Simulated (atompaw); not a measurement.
## Building the PAW (atompaw) potential for argon (Ar) (PBE, non-relativistic).

| Property | Result |
| --- | --- |
| Element | Ar |
| Generator | atompaw 4.2.0.5 |
| Type | PAW |
| Functional | PBE |
| Relativity | non-relativistic |
| Frozen core | [Ne] |
| Valence charge | 8 |
| Reference configuration | 3s2 3p6 |
| Partial waves | 3s (bound): rc 1.40 bohr; 3s channel at -1.15 Ry: rc 1.40 bohr; 3p (bound): rc 1.25 bohr; 3p channel at -0.25 Ry: rc 1.40 bohr |
| Local potential | bessel scheme, radius 0.95 bohr |
| Core correction | smooth core density matched at 0.75 bohr |
| Augmentation charge | sinc compensation charge, radius 1.15 bohr; PAW radius 1.40 bohr; waves and projectors: custom rrkj vanderbiltortho |

Results:

- Cutoffs needed: 30 Ry and 55 Ry (the cutoffs (Ry, on a coarse ladder) from which the occupation-weighted sum of valence levels, in a spherical-Bessel basis at the reference potential, stays within 10 and 1 mRy of its value at 400 Ry)
- Ghost test: no extra level below or beside the all-electron valence levels (s, p, d, f tested) (spherical-Bessel basis up to 400 Ry, 20 bohr box)
- Lowest eigenvalue of the overlap operator: 0.27 (p channel)
- Overlap eigenvalues printed by atompaw (projector basis): 0.296, 0.476, 1.79e+03, 2.83e+03
- Share of each valence orbital outside the PAW sphere: 3s 45 %, 3p 59 %

Generation and tests took about 0.29 s on one core of a shared server CPU.
